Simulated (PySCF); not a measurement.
H4Cl3NOSi2 (SMILES N[SiH2]O[Si](Cl)(Cl)Cl), singlet, geometry from GFN2-xTB, atoms displaced at random by about 0.08 Å a coordinate.

Here is a job for PySCF.
```python
from pyscf import gto, scf, dft

mol = gto.Mole()
mol.atom = '''
    Si   -0.698420    0.106456    0.075911
    Cl   -2.322529   -0.985975   -0.625648
    Cl   -0.894961    2.082632   -0.435596
    Cl   -0.416769   -0.008621    1.933719
    O     0.712963   -0.418593   -0.736910
    Si    2.267969   -0.654931   -1.009877
    N     2.768563   -0.227273    0.597812
    H     2.432962   -1.764813   -1.652615
    H     2.555982    0.729742   -2.014862
    H     2.486158   -0.620122    1.366142
    H     3.890909   -0.349959    0.771287
'''
mol.basis = 'sto-3g'
mol.charge = 0
mol.spin = 0
mol.verbose = 4
mol.build()

mf = dft.RKS(mol)
mf.xc = 'b3lyp'
mf.kernel()
g = mf.nuc_grad_method()
grad = g.kernel()
```

Give the dipole moment at the level PySCF with B3LYP/STO-3G, gradient.

4.53 D

What nuclear repulsion energy does B3LYP/STO-3G, gradient give?

756.2098 Eh

Predict the Mulliken (on the basis functions themselves) charges in atom order from B3LYP/STO-3G, gradient.

Si1 1.03, Cl2 -0.29, Cl3 -0.30, Cl4 -0.28, O5 -0.52, Si6 0.92, N7 -0.59, H8 -0.14, H9 -0.14, H10 0.20, H11 0.11

What total energy does B3LYP/STO-3G, gradient give?

-2068.5017 Eh

Estimate the HOMO energy that B3LYP/STO-3G, gradient returns for this input.

-4.25 eV

Estimate the number of basis functions that B3LYP/STO-3G, gradient returns for this input.

59

Roughly what does it cost on one core?

around 11 core-seconds (rough).
